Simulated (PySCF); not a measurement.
Run record: excited-state job, `C=N[Si@@H](C[SeH])N[SiH3]`.

Computed with TDDFT CAM-B3LYP/def2-SVPD, vertical, gas phase, core orbitals frozen in the response (PySCF 2.14.0, density-fitted response routines). Geometry: GFN2-xTB. The command runs a driver script over a list of jobs; the input below is this job's line of settings and its coordinates in Å.

Command:
```bash
OMP_NUM_THREADS=1 python probes_run.py task.json out
```

Input:
```
{"job": {"kind": "uv", "xc": "CAM-B3LYP", "basis": "def2-SVPD", "nstates": 8, "ntriplets": 3}, "charge": 0, "multiplicity": 1}
C      0.030704     2.025755    -0.977942
N      0.816094     1.071749    -0.808070
Si     0.532610    -0.527746    -0.208627
C      1.786540    -0.753291     1.199331
Se     3.604324    -0.391964     0.569586
N     -1.035004    -0.822970     0.459988
Si    -2.585658    -0.506177    -0.243817
H      0.405630     2.963086    -1.381306
H     -1.038613     1.986029    -0.745296
H      0.833154    -1.387641    -1.351080
H      1.597075    -0.111240     2.058401
H      1.802656    -1.786152     1.541867
H      3.261922     0.769403    -0.210110
H     -1.061409    -1.245190     1.373881
H     -3.182199     0.682385     0.380536
H     -3.433265    -1.674128    -0.002699
H     -2.341560    -0.279876    -1.664554
```

Output:
```
coarse grid: 65480 points
cycle   1  E = -3171.6631925884  dE = -2.674e-01  |g| = 5.797e-01  |ddm| = 5.883e+00
cycle   2  E = -3171.6374553687  dE =  2.574e-02  |g| = 7.019e-01  |ddm| = 1.672e+00
cycle   3  E = -3171.7411893435  dE = -1.037e-01  |g| = 8.221e-02  |ddm| = 8.947e-01
cycle   4  E = -3171.7426226608  dE = -1.433e-03  |g| = 3.878e-02  |ddm| = 1.560e-01
cycle   5  E = -3171.7429319708  dE = -3.093e-04  |g| = 1.317e-02  |ddm| = 5.772e-02
cycle   6  E = -3171.7429726688  dE = -4.070e-05  |g| = 2.378e-03  |ddm| = 1.942e-02
cycle   7  E = -3171.7429742730  dE = -1.604e-06  |g| = 7.924e-04  |ddm| = 5.284e-03
final grid: 135048 points
cycle   8  E = -3171.7429886481  dE = -1.561e-07  |g| = 6.843e-04  |ddm| = 7.378e-03
cycle   9  E = -3171.7429886169  dE =  3.126e-08  |g| = 8.335e-04  |ddm| = 2.191e-03
cycle  10  E = -3171.7429887654  dE = -1.486e-07  |g| = 1.128e-04  |ddm| = 1.006e-03
cycle  11  E = -3171.7429887684  dE = -2.943e-09  |g| = 3.415e-05  |ddm| = 1.987e-04
cycle  12  E = -3171.7429887688  dE = -4.202e-10  |g| = 1.571e-05  |ddm| = 1.095e-04
converged SCF energy = -3171.7429887688

Static polarisability (au): isotropic 117.554, principal 94.785 113.846 144.031

Singlet excitations
state   eV       nm        f      main configurations
  1   4.0635    305.1   0.00045   H-1->L 0.80
  2   4.8494    255.7   0.00389   H->L+1 0.26, H->L+2 0.24, H->L 0.23
  3   5.3818    230.4   0.01702   H->L 0.52, H->L+1 0.15, H->L+2 0.13
  4   5.7689    214.9   0.04384   H->L+3 0.64, H->L 0.19
  5   6.1959    200.1   0.00453   H-1->L+1 0.52, H-2->L+1 0.14, H-1->L+2 0.09
  6   6.4590    192.0   0.02096   H->L+2 0.21, H->L+7 0.18, H->L+5 0.18
  7   6.4933    190.9   0.01030   H-2->L 0.63, H->L+1 0.08
  8   6.5320    189.8   0.00230   H->L+1 0.35, H->L+2 0.17, H-2->L 0.14

Triplet excitations (Tamm-Dancoff, eV): 3.4658 4.4092 5.0265
```

The SCF starts on a coarse grid where the log names one; the energy can jump when the final grid takes over, and dE then counts from the start density on the new grid. H and L stand for HOMO and LUMO; the number after each pair is its weight.

Task: How does the lowest singlet excitation compare with the HOMO–LUMO gap?

Result: HOMO -7.54 eV and LUMO 0.15 eV give a gap of 7.69 eV; S1 at 4.06 eV lies 3.63 eV below it.

Task: Give S1 in cm⁻¹ and kJ/mol.

Result: 4.0635 eV × 8065.54 = 32774 cm⁻¹; × 96.485 = 392.1 kJ/mol.

Summary of the converged run: HOMO -7.54 eV, LUMO 0.15 eV; lowest singlet 4.06 eV; lowest triplet 3.47 eV (Tamm–Dancoff); mean polarisability 117.6 au.

 The CAM-B3LYP/def2-SVPD calculation is non-relativistic and has no spin–orbit coupling, an omission that weighs most on selenium.

Task: Estimate the wall time. Hardware: an Arm Neoverse V1 with one thread (shared host). And the peak memory of the process?

Result: About 1.8 min (density and orbital grids were written too), with 1.2 GiB resident at the peak, the Python interpreter and its libraries included.

One conformer stands for the species.
Labels such as C1 count atoms from 1, the log's own numbers from 0.
